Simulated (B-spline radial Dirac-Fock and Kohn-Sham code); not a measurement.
Form factor and incoherent scattering function of Ho

System: the free holmium atom, [Xe] 4f11 5d2 (not the ground configuration).

The run's input, task.json:

```json
{"items": [{
  "Z": 67,
  "q": 0,
  "cfg": [[1, 0, 2], [2, 0, 2], [2, 1, 6], [3, 0, 2], [3, 1, 6], [3, 2, 10], [4, 0, 2], [4, 1, 6], [4, 2, 10], [4, 3, 11], [5, 0, 2], [5, 1, 6], [5, 2, 2]],
  "A": 165,
  "rrms": 5.2022,
  "do": ["scatter"],
  "s": [0.0, 0.06, 0.07, 0.09, 0.1, 0.12, 0.14, 0.17, 0.2, 0.23, 0.28, 0.33, 0.39, 0.46, 0.55, 0.65, 0.77, 0.91, 1.08, 1.28, 1.51, 1.79, 2.12],
  "pz": [0, 0.1, 0.14, 0.21, 0.3, 0.43, 0.63, 0.9, 1.3, 1.9, 2.7, 3.9, 5.7, 8.2, 12.0, 17.0, 25.0, 35.0, 51.0, 74.0, 110.0],
  "hv_scatter": [5000, 10000, 20000, 30000, 50000, 200000, 500000, 1000000]
}]}
```

Command: `python xray_run.py task.json out`

Method: configuration-average Dirac-Fock orbitals. Computed with a B-spline atomic structure program. f₀ is the Fourier transform of the spherical electron density, S the Waller-Hartree incoherent function, and s = sin θ/λ. The electron scattering factor follows from the Mott-Bethe formula f_e = 0.023934 Å⁻¹·(Z − f₀)/s².

```
s (Å⁻¹)      f₀       S  f_e (Å)
      0  67.000   0.000        –
   0.06  65.100   2.402   12.629
   0.07  64.571   2.925   11.863
   0.09  63.448   3.948   10.496
    0.1  62.860   4.458    9.909
   0.12  61.635   5.496    8.917
   0.14  60.347   6.558    8.124
   0.17  58.315   8.170    7.193
    0.2  56.202   9.758    6.461
   0.23  54.061  11.292    5.854
   0.28  50.553  13.706    5.021
   0.33  47.244  15.954    4.342
   0.39  43.625  18.438    3.678
   0.46  39.890  21.036    3.066
   0.55  35.740  23.958    2.473
   0.65  31.798  26.818    1.994
   0.77  27.811  29.904    1.582
   0.91  24.066  33.148    1.241
   1.08  20.679  36.682    0.950
   1.28  17.952  40.365    0.716
   1.51  15.813  43.933    0.537
   1.79  13.784  47.315    0.398
   2.12  11.612  50.270    0.295
```

f₀ starts at the number of electrons, 67, and has fallen to half at s ≈ 0.61 Å⁻¹. The sum of ⟨r²⟩ over the electrons is 90.57 bohr². It fixes the forward electron scattering factor, f_e(0) = (a₀/3)Σ⟨r²⟩ = 15.976 Å.
